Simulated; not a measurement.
The numbers below are computed, except where a source is named.
Task: Coherent X-ray form factor from a spherical all-electron density. Code: a radial shooting solver on a logarithmic mesh with Libxc functionals. Model: non-relativistic Kohn-Sham, TPSS, spin-polarised, spherical densities, point nucleus; meta-GGA in the generalised Kohn-Sham scheme.

sin(theta)/lambda (1/angstrom)  f0 (electrons)
0.05                                    56.934
0.1                                     56.737
0.15                                    56.410
0.2                                     55.957
0.25                                    55.382
0.3                                     54.690
0.4                                     52.985
0.5                                     50.903
0.6                                     48.518
0.8                                     43.156
1                                       37.526
1.25                                    30.912
1.5                                     25.371
2                                       18.080

The species is in the configuration that NIST lists as its ground one. Which atom or ion scatters so?

Result: The californium ion Cf41+, [Kr] 4d10 4f11. Extrapolating in s^2 from the first two rows gives f0(0) = 57.0, near the electron count 57; among species with that count, the fall with angle is slower the higher Z, and the table is that of Z = 98; from so few rows the species is fixed only to a neighbour or two.

The run behind this took 0.15 s on one thread (processor not recorded).
